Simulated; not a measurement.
Results of a calculation; reference values are marked as such.
Fractional charge and spin in the 6p shell of nobelium: the spin-up occupation runs from 2 to 3 and the spin-down occupation from 2 to 3; the fullest corner is No2+, [Hg] 5f14 6p(up 3, down 3). Level of theory: scalar-relativistic Kohn-Sham, LDA (Slater exchange, Perdew-Wang correlation), spin-polarised, spherical densities, point nucleus (a radial shooting solver on a logarithmic mesh with Libxc functionals). Energy (eV) minus the two flat planes that join the four corners (they meet along the diagonal where the two added fractions sum to one electron); zero is where a piecewise linear energy would lie.

down \ up       2    2.25     2.5    2.75       3
2           0.000  -1.261  -1.676  -1.253   0.000
2.25       -1.261  -1.634  -1.171   0.120  -1.198
2.5        -1.676  -1.171   0.161  -1.119  -1.591
2.75       -1.253   0.120  -1.119  -1.552  -1.188
3           0.000  -1.198  -1.591  -1.188   0.000

Corners above the fullest one (they belong to No3+ and the next ion): (up 3, down 2) 47.362 eV, (up 2, down 3) 47.362 eV, (up 2, down 2) 108.44 eV. With half an added electron in each spin the energy lies 0.161 eV from the planes, and with half an added electron in spin up alone -1.676 eV. The planes are only a guide here: the flat-plane condition holds for ground states with one frontier orbital, while this shell lies below other occupied shells, so the corners above the fullest one are inner-hole states and not the ground states of those ions.

Timing: 15 timed runs behind this took 0.49 to 0.5 s of wall time each (median 0.49 s), on one thread (processor not recorded).
